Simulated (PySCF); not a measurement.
**Telling isomers of CH9ClO2Si3 apart by NMR**

PySCF 2.14.0 with density-fitted response routines calculation with shieldings: GIAO PBE0/pcSseg-1 and geometry from GFN2-xTB; fast rotation and ring inversion assumed for equivalent nuclei, a single conformation, in vacuum, non-relativistic Hamiltonian.

Shifts are taken against calculated references (same method and geometry level): 1H (σ = 31.72 ppm) and 13C (σ = 186.93 ppm) against TMS. Where no couplings were computed, multiplicities follow the n + 1 count of equivalent neighbours, and m marks all less simple cases (inequivalent or close neighbours, rings, F or P nearby). Shifts are as computed. Against solution values, carbons near 30 ppm lie about +3 ppm off and those near 130 ppm about +5 ppm. Of 1211 compounds with measured shifts, 218 miss one by over three times the rms of a fit or turn the order of signals round; such compounds aren't used in these exercises. OH and NH positions are gas-phase values without hydrogen bonding to other molecules.

(1) Tabulate the signals of `C[Si@]([SiH3])(Cl)O[SiH2]O`, `CO[Si@H](Cl)O[SiH2][SiH3]`, `[SiH3]OC[SiH2]O[SiH2]Cl`, `CO[SiH2]O[SiH2][SiH2]Cl` and their relative energies.

(2) What is the quickest way to tell C[Si@]([SiH3])(Cl)O[SiH2]O from CO[Si@H](Cl)O[SiH2][SiH3]?

(3) What is the quickest way to tell [SiH3]OC[SiH2]O[SiH2]Cl from CO[SiH2]O[SiH2][SiH2]Cl?

(4) What is the quickest way to tell C[Si@]([SiH3])(Cl)O[SiH2]O from CO[SiH2]O[SiH2][SiH2]Cl?

Answers

(1) 
```tsv
SMILES	carbon types	δC	δH	E rel. (kcal/mol)
C[Si@]([SiH3])(Cl)O[SiH2]O	1×CH3	11.2	5.13 (d, 1H), 4.83 (d, 1H), 3.49 (s, 3H), 2.44 (br s, 1H), 0.61 (s, 3H)	0.0
CO[Si@H](Cl)O[SiH2][SiH3]	1×CH3	50.6	5.72 (m, 1H), 5.58 (m, 1H), 4.90 (s, 1H), 3.82 (s, 3H), 3.49 (m, 3H)	22.8
[SiH3]OC[SiH2]O[SiH2]Cl	1×CH2	57.9	5.47 (s, 2H), 5.14 (t, 2H), 4.96 (s, 3H), 3.71 (t, 2H)	35.3
CO[SiH2]O[SiH2][SiH2]Cl	1×CH3	49.2	5.56 (t, 2H), 5.37 (t, 2H), 4.85 (s, 2H), 3.76 (s, 3H)	29.4
```

Energies are electronic energies at PBE0/pcSseg-1 on these geometries, without zero-point or thermal terms, each for the one conformer computed, which needn't be the lowest.

(2) Both give the same number of carbon signals, with the same numbers of each carbon type, so the positions decide. The first has a methyl carbon bonded to Si (CH3) at 11.2 ppm, the second a methyl carbon bonded to O (CH3) at 50.6 ppm. In the proton spectra the most deshielded non-exchanging signals are 5.13 (d, 1H) and 5.72 (m, 1H).

(3) Both give the same number of carbon signals, but DEPT or the intensities differ. The first has an sp3 CH2 bonded to O and Si at 57.9 ppm, the second a methyl carbon bonded to O (CH3) at 49.2 ppm.

(4) Both give the same number of carbon signals, with the same numbers of each carbon type, so the positions decide. The first has a methyl carbon bonded to Si (CH3) at 11.2 ppm, the second a methyl carbon bonded to O (CH3) at 49.2 ppm. In the proton spectra the most deshielded non-exchanging signals are 5.13 (d, 1H) and 5.56 (t, 2H).

Time and hardware: 4 timed runs behind this (PBE0/pcSseg-1 NMR shielding; inputs of 16 atoms) took 28 to 46 s of wall time each, on one thread of Arm Neoverse V2 or Intel Xeon Platinum 8259CL. The hosts were shared, so the times are rough.
